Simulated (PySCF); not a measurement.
Computed structure and properties of [Pr(CN)2]+

System: [Pr(CN)2]+ (singlet in the valence; each metal's 4f electrons, 2 of them, lie in its core potential, out of spins and levels); start: template (C2v). Method: PySCF 2.14.0, RKS PBE0, Pr lcecp-1-SVP with ECP48, C def2-SVP, N def2-SVP; non-relativistic Hamiltonian with scalar-relativistic core potentials where named; density fitting; no spin-orbit coupling.

Input of the relaxation:

```python
mol = gto.M(atom='''
Pr     0.00000     0.00000    -0.34713
C      2.30220    -0.00000     0.68317
N      3.37020    -0.00000     1.16107
C     -2.30220     0.00000     0.68317
N     -3.37020     0.00000     1.16107''',
    basis={'Pr': 'lcecp-1-SVP', 'C': 'def2-SVP', 'N': 'def2-SVP'},
    ecp={'Pr': 'lcecp-1-SVP'},
    charge=1, spin=0)
mf = dft.RKS(mol, xc='PBE0')
mf.grids.atom_grid = (50, 194)  # f atoms: unpruned, at least (60, 302)
mf = mf.density_fit()  # fitting sets: Pr AutoAux, C def2-universal-JKFIT, N def2-universal-JKFIT
mf.conv_tol = 1e-08; mf.max_cycle = 55
mf.kernel(dm0)  # dm0: converged density of the start geometry
# quasi-Newton relaxation in Cartesian coordinates to a largest gradient under 0.00045 Eh/bohr, steps kept in the point group
```

Run from Python with OMP_NUM_THREADS=2; the lines above give its settings. Where DIIS fails, smearing, a level shift and second-order steps follow.
It took 34 s on 2 threads of Intel(R) Xeon(R) Platinum 8375C CPU @ 2.90GHz (Ice Lake) (shared host), from the converged density of the start.

Course of the relaxation:

```json
{"step": "0", "energy above end (eV)": "0.4212", "largest force component within the symmetry (eV/Å)": "1.392"}
{"step": "1", "energy above end (eV)": "0.2097", "largest force component within the symmetry (eV/Å)": "0.664"}
{"step": "2", "energy above end (eV)": "0.0641", "largest force component within the symmetry (eV/Å)": "0.547"}
{"step": "3", "energy above end (eV)": "0.0338", "largest force component within the symmetry (eV/Å)": "0.414"}
{"step": "4", "energy above end (eV)": "0.0053", "largest force component within the symmetry (eV/Å)": "0.109"}
{"step": "5", "energy above end (eV)": "0.0031", "largest force component within the symmetry (eV/Å)": "0.026"}
{"step": "6", "energy above end (eV)": "0.0028", "largest force component within the symmetry (eV/Å)": "0.020"}
{"step": "7", "energy above end (eV)": "0.0023", "largest force component within the symmetry (eV/Å)": "0.076"}
{"step": "8", "energy above end (eV)": "0.0015", "largest force component within the symmetry (eV/Å)": "0.172"}
{"step": "9", "energy above end (eV)": "0.0009", "largest force component within the symmetry (eV/Å)": "0.168"}
{"step": "10", "energy above end (eV)": "0.0001", "largest force component within the symmetry (eV/Å)": "0.009"}
{"step": "11", "energy above end (eV)": "0.0001", "largest force component within the symmetry (eV/Å)": "0.085"}
{"step": "12", "energy above end (eV)": "0.0000", "largest force component within the symmetry (eV/Å)": "0.011"}
```

Relaxed geometry (C2v):

```xyz
5

Pr    0.0000    0.0000   -0.6184
C     1.9394    0.0000    0.6935
N     2.9464    0.0000    1.2864
C    -1.9394    0.0000    0.6935
N    -2.9464    0.0000    1.2864
```

```
    contact      Å
Pr1–C2 (CN)  2.341
Pr1–C4 (CN)  2.341
```

On the finer grid (75, 302):

The HOMO is -13.94 eV. The LUMO is -8.34 eV and the dipole about the centre of mass is 8.44 D. The set of Mulliken populations of Pr1 outside the core potential is s 2.18, p 6.08, d 1.05, f 0.04 and the D3(BJ) dispersion energy (not in the energies) is -0.103 eV.

| atom | Mulliken (e) | Löwdin (e) | spin (e) |
| --- | --- | --- | --- |
| Pr1 | 1.64 | 1.38 | 0.00 |
| C2 | -0.33 | -0.27 | 0.00 |
| N3 | 0.01 | 0.09 | 0.00 |
| C4 | -0.33 | -0.27 | 0.00 |
| N5 | 0.01 | 0.09 | 0.00 |

The 4f levels lie in the core potential and are missing. Their spin isn't counted.

On the grid (50, 194), as all that follows. Harmonic modes: a minimum within the noise of the softest modes; lowest 44 cm⁻¹ (negative: unstable), highest 2270 cm⁻¹, zero-point energy 0.368 eV.

Taking off one CN (charge -1, singlet; the rest: singlet) in vacuum, both parts rigid, costs 13.14 eV; the small basis without counterpoise inflates it. Most of it is the attraction of opposite charges; other ways to part are cheaper, and one spin state was tried for the rest.

Rigid scan of CN along the line from its metal:

```csv
distance to C2 (Å),energy (eV)
2.04,0.837
2.14,0.329
2.24,0.073
2.34,0.000
2.44,0.059
2.54,0.209
2.74,0.678
3.04,1.551
3.44,2.686
3.94,3.812
```

One start shape was tried, so this needn't be the lowest isomer.

An lcecp potential fixes the number of 4f electrons, so in runs with it no electron can move into or out of that shell.
